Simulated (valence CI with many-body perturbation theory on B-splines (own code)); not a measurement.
## Sg57+: E2, M1 decay

Method: configuration interaction combined with many-body perturbation theory (CI+MBPT): three valence electrons over a frozen Dirac-Fock core [Kr] 4d10, radial functions for each j: 7 s, 7 p, 7 d, 7 f, 4 g, 2 h, with the one-electron correlation potential Σ1, the two-electron term Σ2, the three-electron term Σ3, Breit, model QED; selected CI, second order for the rest, scaled by the run's own slope (own B-spline code, finite nucleus).

No measured spectrum was set against this ion. As an estimate, large intervals hold to a few tenths of a per cent, small ones and those within an open d or f shell to about a per cent. The list stops below the first excitations out of the core. The start configuration was taken from a lighter ion of the sequence.

Lines 1 to 50 of 120 in falling wavelength, among levels below 2459900 cm⁻¹, chosen from the decays that carry over 1 % of a level's rate. Wavelengths and rates use the calculated energies. Electric multipoles are in the length gauge, E1 and E2 with the static RPA response of the core. S is in atomic units (e²a₀⁴ for E2 and M2, e²a₀⁶ for E3), for M1 in squared Bohr magnetons. Weak lines are less certain than strong ones. Lines between different terms over intervals too small for the method are left out, as are lines whose strength nearly cancels. The highest levels of a list are the least certain.

Levels are named by their leading jj configuration (3d3/2^4 stands for four electrons in 3d with j = 3/2), which in mixed levels can hold well under half, so a name can repeat and another be missing. Letters in brackets count levels of one name in rising energy.

```
λ vac (Å)                       Upper                       Lower  Type   A (s⁻¹)  S (a.u.)
     3370   (4f5/2^2 4f7/2) J=9/2 [b]  (4f5/2^2 4f7/2) J=11/2 [b]    M1  1.66e+02  2.35e+00
     2937      (4f5/2^2 4f7/2) J=15/2      (4f5/2^2 4f7/2) J=13/2    M1  2.79e+02  4.19e+00
     2040             (4f5/2^3) J=5/2             (4f5/2^3) J=3/2    M1  4.20e+01  7.93e-02
     1877   (4f5/2^2 4f7/2) J=9/2 [b]   (4f5/2^2 4f7/2) J=7/2 [b]    M1  1.57e+03  3.84e+00
     1741   (4f5/2^2 4f7/2) J=3/2 [b]   (4f5/2^2 4f7/2) J=3/2 [a]    M1  1.45e+03  1.14e+00
     1566  (4f5/2^2 4f7/2) J=11/2 [b]      (4f5/2^2 4f7/2) J=13/2    M1  4.01e+02  6.84e-01
     1519      (4f5/2^2 4f7/2) J=13/2  (4f5/2^2 4f7/2) J=11/2 [a]    M1  3.49e+03  6.36e+00
     1411      (4f5/2 4f7/2^2) J=17/2      (4f5/2 4f7/2^2) J=15/2    M1  1.78e+03  3.32e+00
     1088  (4f5/2^2 4f7/2) J=11/2 [b]   (4f5/2^2 4f7/2) J=9/2 [a]    M1  1.03e+03  5.89e-01
    873.5   (4f5/2^2 4f7/2) J=7/2 [c]   (4f5/2^2 4f7/2) J=9/2 [b]    M1  2.36e+03  4.67e-01
    822.7   (4f5/2^2 4f7/2) J=9/2 [b]   (4f5/2^2 4f7/2) J=9/2 [a]    M1  1.87e+03  3.86e-01
    807.7             (4f5/2^3) J=5/2             (4f5/2^3) J=9/2    E2  3.27e+00  6.02e-03
    771.0  (4f5/2^2 4f7/2) J=11/2 [b]  (4f5/2^2 4f7/2) J=11/2 [a]    M1  1.07e+03  2.17e-01
    756.3   (4f5/2 4f7/2^2) J=9/2 [c]   (4f5/2 4f7/2^2) J=7/2 [a]    M1  2.75e+03  4.41e-01
    678.3   (4f5/2^2 4f7/2) J=7/2 [c]   (4f5/2^2 4f7/2) J=5/2 [b]    M1  1.58e+04  1.47e+00
    634.3   (4f5/2 4f7/2^2) J=5/2 [c]   (4f5/2 4f7/2^2) J=5/2 [b]    M1  9.90e+03  5.62e-01
    629.2   (4f5/2 4f7/2^2) J=7/2 [c]   (4f5/2 4f7/2^2) J=7/2 [a]    M1  6.22e+03  4.60e-01
    627.5   (4f5/2^2 4f7/2) J=9/2 [b]  (4f5/2^2 4f7/2) J=11/2 [a]    M1  3.75e+02  3.44e-02
    614.3   (4f5/2 4f7/2^2) J=7/2 [b]   (4f5/2^2 4f7/2) J=7/2 [c]    M1  4.83e+04  3.32e+00
    596.1   (4f5/2^2 4f7/2) J=7/2 [c]   (4f5/2^2 4f7/2) J=7/2 [b]    M1  1.42e+03  8.94e-02
    585.8   (4f5/2 4f7/2^2) J=5/2 [c]   (4f5/2 4f7/2^2) J=3/2 [b]    M1  2.76e+04  1.23e+00
    569.6            (4f7/2^3) J=15/2      (4f5/2 4f7/2^2) J=17/2    M1  7.74e+03  8.49e-01
    528.3   (4f5/2 4f7/2^2) J=9/2 [c]   (4f5/2^2 4f7/2) J=7/2 [c]    M1  1.25e+04  6.86e-01
    521.4   (4f5/2^2 4f7/2) J=5/2 [a]             (4f5/2^3) J=5/2    M1  2.15e+04  6.79e-01
    513.7   (4f5/2^2 4f7/2) J=3/2 [a]             (4f5/2^3) J=5/2    M1  1.36e+04  2.74e-01
    512.2   (4f5/2^2 4f7/2) J=7/2 [a]             (4f5/2^3) J=5/2    M1  6.59e+03  2.63e-01
    503.2  (4f5/2 4f7/2^2) J=11/2 [a]  (4f5/2^2 4f7/2) J=11/2 [b]    M1  1.69e+04  9.55e-01
    492.4   (4f5/2^2 4f7/2) J=7/2 [c]   (4f5/2^2 4f7/2) J=7/2 [a]    M1  1.77e+03  6.28e-02
    485.2   (4f5/2 4f7/2^2) J=9/2 [b]   (4f5/2^2 4f7/2) J=9/2 [b]    M1  8.05e+04  3.41e+00
    484.1   (4f5/2^2 4f7/2) J=7/2 [c]   (4f5/2^2 4f7/2) J=5/2 [a]    M1  1.36e+04  4.59e-01
    472.6  (4f5/2 4f7/2^2) J=13/2 [a]      (4f5/2^2 4f7/2) J=13/2    M1  6.05e+04  3.31e+00
    467.6   (4f5/2 4f7/2^2) J=3/2 [a]   (4f5/2^2 4f7/2) J=3/2 [b]    M1  9.74e+03  1.48e-01
    465.0   (4f5/2 4f7/2^2) J=3/2 [a]   (4f5/2^2 4f7/2) J=5/2 [b]    M1  3.01e+04  4.48e-01
    463.0   (4f5/2 4f7/2^2) J=7/2 [c]   (4f5/2^2 4f7/2) J=7/2 [c]    M1  5.51e+04  1.62e+00
    444.8   (4f5/2 4f7/2^2) J=7/2 [a]   (4f5/2^2 4f7/2) J=7/2 [b]    M1  3.96e+04  1.03e+00
    444.5  (4f5/2 4f7/2^2) J=11/2 [b]   (4f5/2^2 4f7/2) J=9/2 [b]    M1  5.99e+04  2.34e+00
    440.7      (4f5/2 4f7/2^2) J=15/2      (4f5/2^2 4f7/2) J=15/2    M1  1.44e+05  7.32e+00
    433.7   (4f5/2^2 4f7/2) J=7/2 [b]             (4f5/2^3) J=5/2    M1  2.88e+05  6.97e+00
    422.6   (4f5/2 4f7/2^2) J=5/2 [a]   (4f5/2^2 4f7/2) J=3/2 [b]    M1  3.29e+04  5.52e-01
    415.2   (4f5/2^2 4f7/2) J=5/2 [a]             (4f5/2^3) J=3/2    M1  2.20e+05  3.51e+00
    412.2             (4f7/2^3) J=9/2   (4f5/2 4f7/2^2) J=9/2 [b]    M1  3.75e+04  9.74e-01
    410.3   (4f5/2^2 4f7/2) J=3/2 [a]             (4f5/2^3) J=3/2    M1  2.13e+05  2.18e+00
    406.1   (4f5/2 4f7/2^2) J=9/2 [a]   (4f5/2^2 4f7/2) J=7/2 [a]    M1  1.27e+05  3.15e+00
    405.8            (4f7/2^3) J=15/2      (4f5/2 4f7/2^2) J=15/2    M1  1.85e+05  7.31e+00
    402.7  (4f5/2^2 4f7/2) J=11/2 [a]             (4f5/2^3) J=9/2    M1  4.36e+05  1.27e+01
    400.5            (4f7/2^3) J=11/2  (4f5/2 4f7/2^2) J=11/2 [b]    M1  1.43e+05  4.10e+00
    398.6   (4f5/2^2 4f7/2) J=5/2 [b]             (4f5/2^3) J=5/2    M1  1.67e+05  2.35e+00
    396.6   (4f5/2^2 4f7/2) J=3/2 [b]             (4f5/2^3) J=5/2    M1  9.46e+04  8.75e-01
    392.7  (4f5/2 4f7/2^2) J=11/2 [b]  (4f5/2^2 4f7/2) J=11/2 [b]    M1  1.78e+05  4.80e+00
    391.1       (4f5/2 4f7/2^2) J=1/2   (4f5/2^2 4f7/2) J=3/2 [b]    M1  2.70e+05  1.20e+00
```

Cost: the run behind this took 51 s on one thread of Intel Xeon at 2.3 GHz. The host was shared with other jobs, which can slow a run.
